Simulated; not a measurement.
The numbers below are computed, except where a source is named.
All-electron atom: the potassium ion K2+ in [Ne] 3s2 3p5.

Level of theory: Dirac Kohn-Sham, LDA (Slater exchange, Perdew-Wang correlation), spin-unpolarised, spherical densities, finite nucleus; open shells fill j = l - 1/2 first; Fermi nuclear charge, rms radius 3.4349 fm (a radial shooting solver on a logarithmic mesh with Libxc functionals).

Energy parts (hartree):
part                       energy
total                  -599.22657
kinetic                 603.03237
electron-nucleus      -1414.72560
Hartree                 243.62892
exchange-correlation    -31.16225

Orbitals (lengths in bohr, moments of r in powers of bohr; <r^-3> diverges for s and p1/2):
orbital,occ.,eigenvalue (hartree),<r^-3>
1s1/2,2,-129.9088,-
2s1/2,2,-13.80042,-
2p1/2,2,-11.21959,-
2p3/2,4,-11.11341,152.8
3s1/2,2,-2.06450,-
3p1/2,2,-1.45031,-
3p3/2,3,-1.43917,16.13
3d3/2,0,-0.57158,0.9390
3d5/2,0,-0.57093,0.9328
4s1/2,0,-0.50653,-

The highest occupied level is 3p3/2 at -39.162 eV. The electron density at the nucleus is 5156 e/bohr^3. For comparison, the ionisation energy in NIST's Atomic Spectra Database is 45.803 eV (semi-empirical). In exact Kohn-Sham theory the highest level is minus the ionisation energy, but local and semilocal functionals leave it too shallow, through self-interaction and a potential that decays too fast; potentials with the right tail come closer. The density falls to 0.001 e/bohr^3 at r = 3.09 bohr. Summed over all electrons, <r^2> = 15.57 bohr^2, which gives a Langevin (diamagnetic) susceptibility term of -12.3 x 10^-6 cm^3/mol.

Beside tabulated values, note that spin-unpolarised runs miss the spin-polarisation part of the exchange energy of open shells.

Cost: the calculation behind this took 0.09 s of wall time on one thread (processor not recorded).
